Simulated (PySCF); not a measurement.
Geometry (Å), X unknown:
```
atom      x      y      z
  X1  -0.09   0.07  -0.34
  O2   0.19   0.13   2.10
  H3   1.14   0.13   2.28
  H4  -0.14  -0.72   2.43
  C5   2.07   0.17  -0.64
  H6   2.30   0.17  -1.72
  H7   2.59  -0.69  -0.19
  H8   2.49   1.10  -0.22
  C9  -1.32   1.83  -0.65
 H10  -1.54   1.96  -1.72
 H11  -0.81   2.74  -0.29
 H12  -2.29   1.74  -0.12
 C13  -1.02  -1.90  -0.22
 H14  -1.85  -1.92   0.51
 H15  -0.30  -2.69   0.06
 H16  -1.45  -2.18  -1.20
```

Total charge 0, multiplicity 1, PBE0-D3(BJ)/def2-SVP geometry.

GIAO shieldings of the other atoms, PBE0, x2c-TZVPall-2c with free s on X and pcSseg-1 elsewhere, two-component X2C with screened spin–orbit coupling, gas phase (PySCF).

```tsv
atoms	spin-free (ppm)	with spin–orbit (ppm)
O2	312.4	318.9
C5/C9/C13	193.7	189.1
H3/H4	29.81	29.86
H6/H7/H8/H10/H11/H12/H14/H15/H16	31.53	31.48
```

The difference holds spin–orbit coupling.

What is X, and roughly what is its own shielding with spin–orbit coupling?

Answers

X is indium (In); σ = 3313 ppm at X1. The compound is `[CH3][In]([CH3])([CH3])<-[OH2]`, C$_{3}$H$_{11}$InO.

Of two timed runs behind this (inputs of 16 atoms), the shorter needed 70 s of wall time and the longer 2.8 min, on one thread of AMD EPYC 7R43. The hosts were shared with other jobs.
